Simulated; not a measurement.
Reactions of `C[O][SnH]([NH2])[F]`.

Program: an electronic-structure code. Geometries: PBE0-D4/def2-TZVP. ΔE: electronic, gas phase. CBS: MP2 limit from def2 TZ/QZ plus the TZ coupled-cluster correction, frozen cores. This one scheme is used for every species, atoms too. DFT in def2-TZVPP. Open shells (•) are unrestricted, without spin–orbit coupling. Spin–orbit coupling would lower the free atoms: a little for F. Elements past krypton have def2 core potentials. Bonds to Ge, Sn are less sure, by a few kJ/mol each and by 10 to 20 or more in all where they break to atoms, as the def2 sets lack core-valence functions. Scalar relativity is left out up to krypton. One conformer a species, not always the lowest.

```
                                                                          reaction  ωB97M-V (kcal/mol)  ωB97X-V (kcal/mol)  CCSD(T)/CBS(def2) (kcal/mol)
               `C[O][SnH]([NH2])[F]` + `O[SiH3]` → `C[O][SnH]([F])[O][SiH3]` + NH₃                -9.8               -10.3                         -10.9
                      `C[O][SnH]([NH2])[F]` + CH₃OH → `C[O][SnH]([NH2])[O]C` + H–F                11.1                11.4                           8.7
                      `C[O][SnH]([NH2])[F]` + CH₄ → `[CH3][SnH]([NH2])[F]` + CH₃OH                 9.8                10.5                          10.0
                                  `C[O][SnH]([NH2])[F]` → `[NH2][SnH2][F]` + `C=O`                30.2                31.4                          32.3
`C[O][SnH]([NH2])[F]` + `C=[N][GeH3]` → `C=[N][GeH2][CH3]` + `[NH2][SnH]([OH])[F]`               -22.9               -21.9                         -23.7
                                `C[O][SnH]([NH2])[F]` → H• + `C[O][Sn]([NH2])[F]`•                74.0                75.3                          76.8
                          `C[O][SnH]([NH2])[F]` + HCl → `C[O][SnH]([F])[Cl]` + NH₃               -21.5               -21.4                         -21.1
                                    `C[O][SnH]([NH2])[F]` → F• + `C[O][SnH][NH2]`•               118.6               120.5                         123.1
                       `C[O][SnH]([NH2])[F]` + H₂O → `[NH2][SnH]([OH])[F]` + CH₃OH                -1.4                -1.4                          -0.2
                 `C[O][SnH]([NH2])[F]` → `[CH2]` (triplet) + `[NH2][SnH]([OH])[F]`                90.2                92.8                          89.4
```

Largest T1 diagnostic: 0.018, for `C[O][Sn]([NH2])[F]`•.

Wall-clock times of runs on species here (2 to 15 atoms): PBE0-D4/def2-TZVPP single point (20 runs), 0.15 to 9 s each on 2 to 4 threads, plus one NVIDIA H100 GPU for 2 of the runs; wB97X-V/def2-TZVPP single point (20 runs), 0.4 to 21 s each on 2 to 4 threads, plus one NVIDIA H100 GPU for 2 of the runs; CCSD(T)/def2-TZVPP single point (20 runs), 0.25 s to 2.6 min each on 2 to 4 threads, plus one NVIDIA H100 GPU for 5 of the runs; PBE0-D4/def2-TZVP relaxation (20 runs), 0.65 s to 2.7 min each on 2 to 4 threads, plus one NVIDIA H100 GPU for 4 of the runs. They ran on various AMD EPYC, Arm Neoverse and Intel Xeon processors (where recorded). Some hosts and some GPUs were shared with other jobs. The program was a development build.
